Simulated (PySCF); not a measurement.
In(H)(Cl)2(MeCN) (C₂H₄Cl₂InN), SMILES CC#N.[Cl][InH][Cl] (of its parts, which are bonded in the computed structure), neutral, multiplicity 1.

Geometry optimised at PBE0-D3(BJ)/def2-SVP. The structure was generated by enumeration; whether it is a known compound was not checked. The def2 effective core potentials stand for the cores of In; spin–orbit coupling is left out.

Two levels are set side by side: TDA-PBE/def2-SVPD (PySCF) and TDA-CAM-B3LYP/def2-SVPD (PySCF). Vertical, same geometry. The lowest singlet is HOMO→LUMO 54 %, HOMO−1→LUMO 43 % with PBE and HOMO−1→LUMO 69 %, HOMO−1→LUMO+3 14 % with the other functional; states are paired by order. Differences are taken from unrounded values.

```tsv
quantity	TDA-PBE
lowest singlet excitation (eV)	4.64
lowest triplet excitation (TDA) (eV)	4.51
```

Task: These are the TDA-PBE values. What does TDA-CAM-B3LYP give? (The exact figures need the calculation; the answer reports its results.)

Result: 
```json
[
 {"quantity": "lowest singlet excitation (eV)", "TDA-CAM-B3LYP": "6.21", "TDA-PBE minus TDA-CAM-B3LYP": "-1.58"},
 {"quantity": "lowest triplet excitation (TDA) (eV)", "TDA-CAM-B3LYP": "5.56", "TDA-PBE minus TDA-CAM-B3LYP": "-1.05"}
]
```

Functionals without exact exchange tend to place singlet excitations lower, as here. Differences between two approximate levels are no errors against the true value.

Rough cost on one machine, each run with all the roots and properties that it gave: TDA-CAM-B3LYP against TDA-PBE about 5 times.
